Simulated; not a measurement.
Born–Oppenheimer molecular dynamics of C2H10BN (14 atoms, charge 0, multiplicity 1). It starts at the highest image of a converged band. Of that band: The profile has 2 maxima (images 2, 4) with wells between them (image 3): this band takes more than one step, which may be the mechanism or a detour left from its start path. Neighbouring images differ by up to 2.2 eV, so the band resolves the path poorly. A vibrational analysis at the climbing image gives one clearly imaginary mode, 1354i cm⁻¹: a first-order saddle point.

These are results of RKS r2SCAN-D4/6-31G, not measurements.

```
ensemble                      : NVE (velocity Verlet)
time step                     : 0.5 fs
steps asked                   : 160
starting velocities drawn for : 300 K
seed                          : 12127
```

First frame:

```xyz
14
Properties=species:S:1:pos:R:3
B -0.943 -0.391 -0.098
C 0.084 -1.363 1.165
H -0.807 -1.009 -1.118
H -2.032 -0.326 0.399
H 0.194 -0.072 0.774
N -0.150 0.978 -0.057
C 0.761 1.311 -1.159
H 0.021 -1.151 2.240
H 1.093 -1.699 0.900
H -0.593 -2.203 0.974
H -0.654 1.773 0.320
H 1.386 2.174 -0.902
H 0.222 1.526 -2.094
H 1.418 0.454 -1.344
```

Task: How far do the bonds stretch over the last three quarters of this one trajectory? (Pairs bonded in most of those frames.)

Result: 
| bond | mean (Å) | spread (Å) | shortest | longest |
| --- | --- | --- | --- | --- |
| B1–C2 | 1.614 | 0.045 | 1.54 | 1.73 |
| B1–H3 | 1.218 | 0.010 | 1.20 | 1.24 |
| B1–H4 | 1.222 | 0.022 | 1.18 | 1.26 |
| B1–N6 | 1.815 | 0.137 | 1.59 | 2.00 |
| C2–H8 | 1.106 | 0.033 | 1.06 | 1.17 |
| C2–H9 | 1.110 | 0.021 | 1.07 | 1.14 |
| C2–H10 | 1.104 | 0.008 | 1.09 | 1.12 |
| H5–N6 | 1.079 | 0.115 | 0.89 | 1.25 |
| N6–C7 | 1.513 | 0.046 | 1.44 | 1.59 |
| N6–H11 | 1.029 | 0.018 | 1.00 | 1.07 |
| C7–H12 | 1.098 | 0.006 | 1.08 | 1.11 |
| C7–H13 | 1.093 | 0.009 | 1.07 | 1.11 |
| C7–H14 | 1.093 | 0.008 | 1.08 | 1.11 |

Mean temperature of the second half: 694 K. The conserved energy stayed within 0.79 meV per atom of its start (net change -0.24 meV per atom), so the integration is sound. The system heated up, since it started high on the potential surface and ran downhill. A run of 0.08 ps of so small a system gives no equilibrium averages. The orbitals stay closed-shell, which can raise the energy where a bond breaks towards radicals; this wasn't checked here. Limits of this set-up: no polarisation functions.

The run took 12 min on 1 thread of Arm Neoverse V1 (shared host), peak memory 0.13 GiB.
